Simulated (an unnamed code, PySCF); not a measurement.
Caution: the restricted solution is unstable towards spin-unrestricted or complex orbitals, so a lower solution exists and this singlet may not be the ground state. This singlet lies within 0.05 eV of the relaxed triplet at the level B3LYP/cc-pVTZ // B3LYP-D3(BJ)/def2-TZVP (unnamed code).

B3LYP has the VWN-RPA correlation part, as in Gaussian. 

The numbers are results of B3LYP-D3(BJ)/def2-TZVP (PySCF 2.14.0), not measurements.

```python
import json, numpy as np
from pyscf import gto, dft
from fastk import lowrank_exchange
atoms = """
C      2.587308     0.150419    -0.239111
N      1.462838    -0.210967    -0.088392
C      0.282758    -0.745995     0.161866
C     -0.849828     0.088528    -0.286747
H     -0.639049     1.148490    -0.456190
H     -1.719495    -0.062908     0.352322
H     -1.124537    -0.367570    -1.252874
"""
def scf(charge, spin, dm0=None):
    mol = gto.M(atom=atoms, basis='def2-tzvp', ecp={}, charge=charge, spin=spin, verbose=4, max_memory=1680)
    mf = dft.KS(mol, xc='b3lyp').density_fit(auxbasis="def2-universal-jkfit")
    mf.disp = 'd3bj'
    mf.grids.level = 3
    mf.conv_tol = 1e-8
    mf.max_cycle = 60
    mf.kernel(dm0)
    if not mf.converged:
        mf = mf.newton().run(mf.mo_coeff, mf.mo_occ).undo_soscf()
    return mf
mf = scf(0, 0)
lowrank_exchange(mf)  # same exchange matrices as the stock routine, built faster for response steps
e, occ = np.ravel(mf.mo_energy), np.ravel(mf.mo_occ)
ev = 27.211386245988
occupied, empty = np.sort(e[occ > 0]) * ev, np.sort(e[occ == 0]) * ev
print("highest occupied levels (eV):", np.round(occupied[-6:], 3))
print("lowest empty levels (eV):", np.round(empty[:6], 3))
res = dict(converged=bool(mf.converged), energy=mf.e_tot, dispersion=float(mf.get_dispersion()) if mf.do_disp() else 0.0, nlc=bool(mf.do_nlc()), nao=mf.mol.nao, cycles=mf.cycles,
           occupied=occupied[-8:].tolist(), empty=empty[:8].tolist(), dipole=mf.dip_moment().tolist(), s2=float(mf.spin_square()[0]),
           mulliken=mf.mulliken_pop(verbose=3)[1].tolist(), meta_lowdin=mf.mulliken_meta(verbose=3)[1].tolist())
mf.grids = dft.gen_grid.Grids(mf.mol).set(level=1).build()  # coarser grid for the response steps
res["stable_to_uks"] = bool(mf.stability(internal=False, external=True, return_status=True)[3])
json.dump(res, open("result.json", "w"))
```

Output (fastk is a local helper that only speeds up exchange builds; the second block of atomic charges is the meta-Löwdin one):

```
nuclear repulsion = 91.5480259541347
number of shells = 56
number of NR pGTOs = 208
number of NR cGTOs = 142
basis = def2-tzvp
ecp = {}

******** <class 'pyscf.df.df_jk.DFRKS'> ********
method = DFRKS
initial guess = minao
damping factor = 0
level_shift factor = 0
DIIS = <class 'pyscf.scf.diis.CDIIS'>
diis_start_cycle = 1
diis_space = 8
diis_damp = 0
SCF conv_tol = 1e-08
SCF conv_tol_grad = None
SCF max_cycles = 60
direct_scf = False
XC library pyscf.dft.libxc version 7.1.2
    S. Lehtola, C. Steigemann, M. J. T. Oliveira, and M. A. L. Marques,  SoftwareX 7, 1–5 (2018)
XC functionals = b3lyp
    P. J. Stephens, F. J. Devlin, C. F. Chabalowski, and M. J. Frisch,  J. Phys. Chem. 98, 11623 (1994)
radial grids:
    Treutler-Ahlrichs [JCP 102, 346 (1995); DOI:10.1063/1.469408] (M4) radial grids

becke partition: Becke, JCP 88, 2547 (1988); DOI:10.1063/1.454033
grids dens level: 3
symmetrized grids: False
small_rho_cutoff = 0
Initial guess from minao.
tot grids = 85680
******** <class 'pyscf.df.df.DF'> ********
auxbasis = def2-universal-jkfit
Calc dispersion correction with DFTD3.
Parameters: xc=b3lyp, version=d3bj, atm=False
init E= -171.188431630552
  HOMO = -0.235846982707933  LUMO = -0.161806008687883  gap/eV = 2.01476
cycle= 1 E= -170.765672918245  delta_E= 0.423  |g|= 0.291  |ddm|= 2.14
  HOMO = -0.242881402596481  LUMO = -0.136667878489263  gap/eV = 2.89022
cycle= 2 E= -170.765289961646  delta_E= 0.000383  |g|= 0.289  |ddm|= 0.49
  HOMO = -0.240723855720532  LUMO = -0.134712422071871  gap/eV = 2.88472
cycle= 3 E= -170.784076532951  delta_E= -0.0188  |g|= 0.0565  |ddm|= 0.196
  HOMO = -0.250292421756647  LUMO = -0.138903211397611  gap/eV = 3.03105
cycle= 4 E= -170.784432056251  delta_E= -0.000356  |g|= 0.0426  |ddm|= 0.0857
  HOMO = -0.247793195092939  LUMO = -0.13724121137237  gap/eV = 3.00827
cycle= 5 E= -170.784884649454  delta_E= -0.000453  |g|= 0.00843  |ddm|= 0.0335
  HOMO = -0.246992497909361  LUMO = -0.136521554382831  gap/eV = 3.00607
cycle= 6 E= -170.784900817644  delta_E= -1.62e-05  |g|= 0.00224  |ddm|= 0.00981
  HOMO = -0.247200575687536  LUMO = -0.136676055617272  gap/eV = 3.00753
cycle= 7 E= -170.784901745031  delta_E= -9.27e-07  |g|= 0.000955  |ddm|= 0.00201
  HOMO = -0.247217636365555  LUMO = -0.136710700951028  gap/eV = 3.00705
cycle= 8 E= -170.784901948572  delta_E= -2.04e-07  |g|= 0.00012  |ddm|= 0.000685
  HOMO = -0.247209220887278  LUMO = -0.136692499749223  gap/eV = 3.00731
cycle= 9 E= -170.784901952999  delta_E= -4.43e-09  |g|= 3.14e-05  |ddm|= 0.000161
  HOMO = -0.247213445247191  LUMO = -0.136697902464491  gap/eV = 3.00728
Extra cycle  E= -170.784901952875  delta_E= 1.24e-10  |g|= 3.92e-05  |ddm|= 8.3e-05
converged SCF energy = -170.784901952875
highest occupied levels (eV): [-12.899 -12.841 -11.327 -10.896  -9.262  -6.727]
lowest empty levels (eV): [-3.72  -0.117  0.881  1.038  2.317  2.413]
Calc dispersion correction with DFTD3.
Parameters: xc=b3lyp, version=d3bj, atm=False
Dipole moment(X, Y, Z, Debye): -2.97693,  0.88859, -0.68729
 ** Mulliken atomic charges  **
charge of    0C =     -0.18619
charge of    1N =      0.10673
charge of    2C =     -0.08610
charge of    3C =     -0.24575
charge of    4H =      0.11540
charge of    5H =      0.14523
charge of    6H =      0.15069
 ** Mulliken atomic charges  **
charge of    0C =     -0.06663
charge of    1N =     -0.02447
charge of    2C =     -0.00774
charge of    3C =     -0.33663
charge of    4H =      0.11490
charge of    5H =      0.15005
charge of    6H =      0.17053
tot grids = 28080
rhf_real2complex: lowest eigs of H = [0.04257376 0.1449209  0.19668357]
<class 'pyscf.df.df_jk.DFRKS'> wavefunction is stable in the real -> complex stability analysis
rhf_external: lowest eigs of H = [-0.01121377  0.08444899  0.13076157]
<class 'pyscf.df.df_jk.DFRKS'> wavefunction has an RHF/RKS -> UHF/UKS instability
```

Cost: very roughly 23 core-seconds.
